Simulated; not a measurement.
An input meant for W2(Me)6 (C6H18W2) (charge 0, singlet; atoms displaced at random, 0.15 Å in each coordinate).

```yaml
crystal:
  periodic: [true, true, true]
  atoms:
    - {symbol: W, position_ang: [0.963245, -0.661668, -0.344258]}
    - {symbol: C, position_ang: [1.619579, -1.537929, 1.430538]}
    - {symbol: C, position_ang: [0.162048, -2.001660, -2.248598]}
    - {symbol: C, position_ang: [2.305731, 1.014105, -1.348543]}
    - {symbol: W, position_ang: [-0.930602, 0.530416, 0.439020]}
    - {symbol: C, position_ang: [-2.516436, -0.629651, -0.451887]}
    - {symbol: C, position_ang: [-0.798602, 2.536662, -0.491014]}
    - {symbol: C, position_ang: [-1.007989, 0.305104, 2.307920]}
    - {symbol: H, position_ang: [2.889751, -2.092235, 1.120428]}
    - {symbol: H, position_ang: [1.048264, -2.029934, 1.517452]}
    - {symbol: H, position_ang: [1.774400, -0.684733, 2.098177]}
    - {symbol: H, position_ang: [-0.202837, -1.354921, -2.779487]}
    - {symbol: H, position_ang: [-0.569887, -2.479717, -1.458386]}
    - {symbol: H, position_ang: [0.841150, -2.510700, -2.381797]}
    - {symbol: H, position_ang: [1.684261, 1.696782, -1.938126]}
    - {symbol: H, position_ang: [3.139038, 0.507191, -1.910427]}
    - {symbol: H, position_ang: [2.537342, 1.537205, -0.390700]}
    - {symbol: H, position_ang: [-3.596484, 0.190153, -0.409917]}
    - {symbol: H, position_ang: [-2.640686, -1.237176, -0.095781]}
    - {symbol: H, position_ang: [-2.136211, -0.474261, -1.691770]}
    - {symbol: H, position_ang: [0.404184, 3.187870, -0.075352]}
    - {symbol: H, position_ang: [-1.392364, 3.311094, -0.073931]}
    - {symbol: H, position_ang: [-0.619314, 2.412549, -1.207375]}
    - {symbol: H, position_ang: [-0.573108, -0.764521, 3.017290]}
    - {symbol: H, position_ang: [0.067280, 0.709315, 2.770126]}
    - {symbol: H, position_ang: [-1.682802, 0.671297, 3.112719]}
basis:
  gaussian: {orbitals: def2-SVP, final_grid: {core_spheres: 5, valence_spheres: 4, degree: 11}}
hamiltonian: {xc: {name: B3LYP5}}
output: {forces: true}
```

```sh
$ dft run in.yaml --threads 4 --pin off --events-out ev --progress --plain --max-ram 6963MiB
```

It prints (some lines left out):

```
Error: YAML parse error: error: line 2 column 3: crystal: missing field `lattice` (a structure is typed as `lattice` and `atoms`, a molecule's as `atoms` in Å alone, or read from a run's directory, `checkpoint`)
 --> <input>:2:3
1 | crystal:
2 |   periodic: [true, true, true]
3 |   atoms:
4 |     - {symbol: W, position_ang: [0.963245, -0.661668, -0.344258]}
```

Question: Something in this input is off. What?

Answer: The species is marked periodic without a cell. The program refused the input.

Cost: the run behind this (26 atoms in its input) lasted 0.05 s of wall time on 4 threads of Arm Neoverse V2. The host was shared with other jobs. The program was a development build.
